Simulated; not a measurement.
Species: Tl39+. Configuration: [Kr] 4d6.

All-electron calculation, Dirac Kohn-Sham, PBE, spin-unpolarised, spherical densities, finite nucleus; open shells fill j = l - 1/2 first; Fermi nuclear charge, rms radius 5.4759 fm. Program: a radial shooting solver on a logarithmic mesh with Libxc functionals.

Energy parts (eV):
part                       energy
total                  -526891.19
kinetic                 614121.62
electron-nucleus      -1256316.27
Hartree                 123804.63
exchange-correlation     -8501.17

Orbitals (lengths in bohr, moments of r in powers of bohr; r(max) is where P^2 peaks):
| orbital | occ. | eigenvalue (eV) | <1/r> | <r^2> | <r> | r(max) | small-component weight |
|---|---|---|---|---|---|---|---|
| 1s1/2 | 2 | -87137.68 | 99.36 | 0.0003691 | 0.01632 | 0.01003 | 9.51e-02 |
| 2s1/2 | 2 | -16910.48 | 24.52 | 0.005549 | 0.06807 | 0.05837 | 2.19e-02 |
| 2p1/2 | 2 | -16305.86 | 24.49 | 0.003911 | 0.05589 | 0.04280 | 2.20e-02 |
| 2p3/2 | 4 | -14240.87 | 19.69 | 0.005094 | 0.06468 | 0.05040 | 1.94e-02 |
| 3s1/2 | 2 | -5308.276 | 9.077 | 0.03541 | 0.1757 | 0.1637 | 7.47e-03 |
| 3p1/2 | 2 | -5038.752 | 8.987 | 0.03216 | 0.1660 | 0.1525 | 7.41e-03 |
| 3p3/2 | 4 | -4570.888 | 7.742 | 0.03819 | 0.1815 | 0.1676 | 6.69e-03 |
| 3d3/2 | 4 | -4130.046 | 7.624 | 0.02908 | 0.1577 | 0.1303 | 6.54e-03 |
| 3d5/2 | 6 | -4029.854 | 7.345 | 0.03069 | 0.1623 | 0.1344 | 6.35e-03 |
| 4s1/2 | 2 | -2311.726 | 4.213 | 0.1474 | 0.3618 | 0.3536 | 3.06e-03 |
| 4p1/2 | 2 | -2194.056 | 4.133 | 0.1459 | 0.3586 | 0.3491 | 2.99e-03 |
| 4p3/2 | 4 | -2051.621 | 3.715 | 0.1659 | 0.3828 | 0.3743 | 2.76e-03 |
| 4d3/2 | 4 | -1862.890 | 3.588 | 0.1587 | 0.3724 | 0.3584 | 2.61e-03 |
| 4d5/2 | 2 | -1833.093 | 3.495 | 0.1644 | 0.3792 | 0.3654 | 2.56e-03 |
| 4f5/2 | 0 | -1608.305 | 3.297 | 0.1386 | 0.3497 | 0.3019 | 2.28e-03 |
| 4f7/2 | 0 | -1599.774 | 3.263 | 0.1408 | 0.3526 | 0.3046 | 2.26e-03 |
| 5s1/2 | 0 | -1280.269 | 2.347 | 0.4498 | 0.6347 | 0.6485 | 1.55e-03 |
| 5p1/2 | 0 | -1225.179 | 2.300 | 0.4589 | 0.6397 | 0.6539 | 1.51e-03 |
| 5p3/2 | 0 | -1167.048 | 2.127 | 0.5055 | 0.6717 | 0.6897 | 1.43e-03 |
| 5d3/2 | 0 | -1079.141 | 2.053 | 0.5174 | 0.6768 | 0.6951 | 1.35e-03 |
| 5d5/2 | 0 | -1066.666 | 2.014 | 0.5304 | 0.6853 | 0.7047 | 1.33e-03 |

The highest occupied level is 4d5/2 at -1833.1 eV. The density falls to 0.001 e/bohr^3 at r = 1.03 bohr. Summed over all electrons, <r^2> = 2.842 bohr^2, which gives a Langevin (diamagnetic) susceptibility term of -2.25 x 10^-6 cm^3/mol. The electron density at the nucleus is 2.524e+06 e/bohr^3.

The run behind this needed 0.16 s of wall time on one thread (processor not recorded).
